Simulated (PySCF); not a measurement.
Isomers of C3H16Si4, mass 164.033 u with the commonest isotopes. Method: PBE0/pcSseg-1 in PySCF (dipole) on a GFN2-xTB geometry, gas phase. One conformer each, none proved a minimum here; rigid rotors.

Question: Order these by rotational constant C, largest first.
A. `[CH3:1][CH2:2][CH2:3][SiH2:4][SiH2:5][SiH2:6][SiH3:7]` with C1–C2–C3–Si4 180°, C2–C3–Si4–Si5 180°, C3–Si4–Si5–Si6 -177°, Si4–Si5–Si6–Si7 57°
B. `[CH3:1][CH2:2][CH2:3][SiH2:4][SiH:5]([SiH3:6])[SiH3:7]` with C1–C2–C3–Si4 180°, C2–C3–Si4–Si5 -176°, C3–Si4–Si5–Si6 57°
C. `[CH3:1][Si@@H:2]([CH2:3][SiH3:4])[CH:5]([SiH3:6])[SiH3:7]` with C1–Si2–C3–Si4 -63°, C1–Si2–C5–Si6 -57°
D. `[CH3:1][Si@@H:2]([SiH3:3])[SiH2:4][CH2:5][CH2:6][SiH3:7]` with C1–Si2–Si4–C5 176°, Si2–Si4–C5–C6 176°, Si4–C5–C6–Si7 179°
E. `[CH3:1][SiH2:2][C@H:3]([SiH3:4])[SiH2:5][CH2:6][SiH3:7]` with C1–Si2–C3–Si4 66°, Si2–C3–Si5–C6 -56°, C3–Si5–C6–Si7 -55°

Answer: E (577.0 MHz), C (550.6 MHz), B (388.3 MHz), D (357.3 MHz), A (327.4 MHz).

Question: Order these by rotational constant B, smallest first.
A. `[CH3:1][CH2:2][CH2:3][SiH2:4][SiH:5]([SiH3:6])[SiH3:7]` with C1–C2–C3–Si4 180°, C2–C3–Si4–Si5 -176°, C3–Si4–Si5–Si6 57°
B. `[CH3:1][Si@@H:2]([SiH3:3])[SiH2:4][CH2:5][CH2:6][SiH3:7]` with C1–Si2–Si4–C5 176°, Si2–Si4–C5–C6 176°, Si4–C5–C6–Si7 179°
C. `[CH3:1][Si@@H:2]([CH2:3][SiH3:4])[CH:5]([SiH3:6])[SiH3:7]` with C1–Si2–C3–Si4 -63°, C1–Si2–C5–Si6 -57°
D. `[SiH3:1][CH2:2][SiH2:3][CH2:4][SiH2:5][CH2:6][SiH3:7]` with Si1–C2–Si3–C4 57°, C2–Si3–C4–Si5 177°, Si3–C4–Si5–C6 -59°, C4–Si5–C6–Si7 -176°
E. `[CH3:1][CH2:2][CH2:3][SiH2:4][SiH2:5][SiH2:6][SiH3:7]` with C1–C2–C3–Si4 180°, C2–C3–Si4–Si5 180°, C3–Si4–Si5–Si6 -177°, Si4–Si5–Si6–Si7 57°
F. `[CH3:1][SiH2:2][C@H:3]([SiH3:4])[SiH2:5][CH2:6][SiH3:7]` with C1–Si2–C3–Si4 66°, Si2–C3–Si5–C6 -56°, C3–Si5–C6–Si7 -55°

Answer: D (339.8 MHz), E (356.0 MHz), B (411.8 MHz), A (471.2 MHz), C (635.8 MHz), F (676.9 MHz).

Question: Order these by dipole moment, smallest first.
A. `[CH3:1][CH2:2][CH2:3][SiH2:4][SiH2:5][SiH2:6][SiH3:7]` with C1–C2–C3–Si4 180°, C2–C3–Si4–Si5 180°, C3–Si4–Si5–Si6 -177°, Si4–Si5–Si6–Si7 57°
B. `[SiH3:1][CH2:2][SiH2:3][CH2:4][SiH2:5][CH2:6][SiH3:7]` with Si1–C2–Si3–C4 57°, C2–Si3–C4–Si5 177°, Si3–C4–Si5–C6 -59°, C4–Si5–C6–Si7 -176°
C. `[CH3:1][Si@@H:2]([SiH3:3])[SiH2:4][CH2:5][CH2:6][SiH3:7]` with C1–Si2–Si4–C5 176°, Si2–Si4–C5–C6 176°, Si4–C5–C6–Si7 179°
D. `[CH3:1][Si@@H:2]([CH2:3][SiH3:4])[CH:5]([SiH3:6])[SiH3:7]` with C1–Si2–C3–Si4 -63°, C1–Si2–C5–Si6 -57°

Answer: D (0.66 D), C (0.81 D), A (1.02 D), B (1.24 D).

| SMILES | point group | Ia (u·Å²) | Ib (u·Å²) | Ic (u·Å²) | κ | μa (D) | μb (D) | μc (D) |
| --- | --- | --- | --- | --- | --- | --- | --- | --- |
| CCC[SiH2][SiH2][SiH2][SiH3] | C1 | 192.65 | 1419.75 | 1543.51 | -0.98 | 1.00 | 0.15 | 0.15 |
| CCC[SiH2][SiH]([SiH3])[SiH3] | C1 | 289.49 | 1072.46 | 1301.56 | -0.88 | 0.96 | 0.13 | 0.30 |
| C[Si@@H](C[SiH3])C([SiH3])[SiH3] | C1 | 333.65 | 794.89 | 917.93 | -0.82 | 0.26 | 0.57 | 0.19 |
| C[SiH2][C@H]([SiH3])[SiH2]C[SiH3] | C1 | 350.41 | 746.65 | 875.85 | -0.77 | 0.16 | 0.53 | 0.49 |
| [SiH3]C[SiH2]C[SiH2]C[SiH3] | C1 | 131.96 | 1487.16 | 1565.54 | -0.99 | 0.68 | 0.59 | 0.85 |
| C[Si@@H]([SiH3])[SiH2]CC[SiH3] | C1 | 254.55 | 1227.37 | 1414.53 | -0.93 | 0.46 | 0.66 | 0.01 |

Run times: 6 timed runs behind this (PBE0/pcSseg-1 NMR shielding; inputs of 23 atoms) took 75 s to 1.9 min of wall time each (median 94 s), on one thread of Arm Neoverse N1 or Arm Neoverse V1. The hosts were shared, so the times are rough.
